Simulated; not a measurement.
Species: Cu₂ (charge 0, singlet). SMILES: [Cu][Cu]
Geometry from a B3LYP-D3(BJ)/def2-TZVP optimisation:
```xyz
2

Cu     0.0000     0.0000    -1.1457
Cu     0.0000     0.0000     1.1457
```

Wanted: vertical ionisation energy to the doublet, in eV. Set-up: spin-orbit terms left out; non-relativistic; UHF or UKS for open shells; six Cartesian d functions in 6-31G* and its kin unless marked 5d; each state is the SCF solution reached for its charge and spin. Ab initio and DFT rows: single points at B3LYP-D3(BJ) geometries.

```json
[
 {"species": "charge 1, doublet", "coefficient": "+1", "E at B3LYP/6-31G*, Eh": "-3280.16902", "E at PBE/def2-TZVPD, Eh": "-3280.26675"},
 {"species": "charge 0, singlet", "coefficient": "-1", "E at B3LYP/6-31G*, Eh": "-3280.41048", "E at PBE/def2-TZVPD, Eh": "-3280.56589"}
]
```

 1 Eh = 27.2114 eV.

Problem. Compute it at each level from the table.

Solution. 
- B3LYP/6-31G*: the sum of coefficient times E is 0.24146 Eh, or 6.570 eV. Result: 6.57 eV.
- PBE/def2-TZVPD: the sum of coefficient times E is 0.29914 Eh, or 8.140 eV. Result: 8.14 eV.
